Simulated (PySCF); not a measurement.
Several molecules and their computed UV-vis stick spectra, shuffled. Computed, not measured: TDDFT CAM-B3LYP/def2-SVPD, vertical, gas phase, core orbitals frozen in the response, def2 core potentials past Kr (PySCF 2.14.0, density-fitted response routines). Geometries: PBE0-D3(BJ)/def2-SVP; one conformer of each isolated species. Triplets are in the Tamm–Dancoff approximation. Atoms past krypton carry core potentials; spin–orbit coupling is left out.

A. `C[N+]#[C-]->[Ag][Cl]`
B. `S([SiH3])[SiH2]O`
C. `C#C[C@H](SSC)C1CC1`
D. `CC1=C(C#N)C=CC(C#N)=C1`
E. `[H][In]([H])([H])<-[N](C)(C)C`

Lowest singlet levels (six at most, fewer where fewer were computed) with oscillator strengths:

1. 199 nm (f 0.016 summed over 2 states); 177 nm (f 0.325 summed over 2 states); 172 nm (f 0.007); 165 nm (f 0.000); 160 nm (f 0.382); 154 nm (f 0.349 summed over 2 states) [of 10 roots; the last level is left out, as the window may have cut its degenerate partner]; T1 5.74 eV
2. 256 nm (f 0.001); 244 nm (f 0.007); 216 nm (f 0.017); 209 nm (f 0.026); 201 nm (f 0.002); 197 nm (f 0.008); T1 4.20 eV
3. 234 nm (f 0.000); 232 nm (f 0.000 summed over 2 states); 226 nm (f 0.089 summed over 2 states); 216 nm (f 0.214); 202 nm (f 0.113 summed over 2 states); 181 nm (f 0.158) [of 10 roots; the last level is left out, as the window may have cut its degenerate partner]; T1 5.10 eV
4. 256 nm (f 0.057); 238 nm (f 0.379); 197 nm (f 0.000); 193 nm (f 0.000); 192 nm (f 0.436); 185 nm (f 0.580)
5. 209 nm (f 0.001); 200 nm (f 0.019); 191 nm (f 0.006); 169 nm (f 0.005); 168 nm (f 0.006); 167 nm (f 0.013); T1 5.70 eV

Question: Match each spectrum to its molecule.

Answer: 1 = E, 2 = C, 3 = A, 4 = D, 5 = B.
- A: S1 at 5.31 eV, HOMO-1/HOMO→LUMO/LUMO+1 (≥92%); for S1 the Löwdin share of silver is 10% in HOMO-1 and 31% in LUMO; HOMO -8.25 and LUMO -0.32 eV; point group C3v, 3 of its 9 listed states under f = 0.0005.
- B: S1 at 5.92 eV, HOMO→LUMO (87%); Löwdin shares by element: HOMO sulfur 69%, silicon 19%; LUMO silicon 31%, sulfur 29%, oxygen 14% (atoms not listed hold the other 26%); HOMO -8.83 and LUMO 0.36 eV; point group Cs.
- C: S1 at 4.84 eV, HOMO→LUMO (87%); Löwdin shares by element: HOMO sulfur 71%, carbon 14% or more (atoms not listed hold the other 15%); LUMO sulfur 81%, carbon 5% or more; HOMO -8.00 and LUMO 0.58 eV.
- D: S1 at 4.85 eV, HOMO-1→LUMO (55%), HOMO→LUMO (23%), HOMO→LUMO+1 (17%); Löwdin shares by element: HOMO carbon 54% or more (atoms not listed hold the other 46%); LUMO carbon 30% or more, nitrogen 18% (atoms not listed hold the other 52%); HOMO -9.29 and LUMO -1.65 eV; point group Cs, 2 of its 6 listed states under f = 0.0005.
- E: S1 at 6.24 eV, HOMO-1/HOMO→LUMO (≥56%), HOMO-1/HOMO→LUMO+1 (≥34%); Löwdin shares by element: HOMO (one of a set within 0.03 eV) hydrogen 56% or more, indium 40%; LUMO indium 35%, carbon 21% (atoms not listed hold the other 44%); HOMO -8.66 and LUMO 0.70 eV.
C and D have S1 within 0.01 eV of each other; their strongest listed levels stand at 5.94 eV (f 0.026) and 6.72 eV (f 0.580).

A slash joins orbitals within 0.01 eV of each other, whose weights are summed (≥ marks a lower bound).

Cost: 5 timed runs behind this (TDDFT CAM-B3LYP/def2-SVPD; inputs of 8 to 19 atoms) needed 18 s to 5.9 min of wall time each (median 79 s), on one thread of Arm Neoverse N1 (where recorded). Some hosts were shared with other jobs, which can slow a run.
